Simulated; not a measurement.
C3H3Cl, SMILES `C=C[C]Cl` (charge 0, multiplicity 1).

Z-matrix (Å, degrees):
```
C
C 1 1.3432
H 2 1.0840 1 121.31
H 2 1.0840 3 117.50 1 174.89
H 1 1.0883 2 119.50 3 -0.19
C 1 1.4356 5 114.56 2 -164.58
Cl 6 1.6991 1 112.73 5 -152.16
```
Charge 0, multiplicity 1.

### Question
Give the natural occupations of the active orbitals, the CASSCF energy and the corrected energy for frozen-core fic-MRCISD+Q@CASSCF(2e,2o)/cc-pVTZ // PBE0-D3(BJ)/def2-TZVP.

### Answer

* **natural occupations**: 1.91, 0.09
* **CASSCF energy**: -574.7985 Ha
* **corrected energy**: -575.4594 Ha
* **weight of the reference**: 0.853
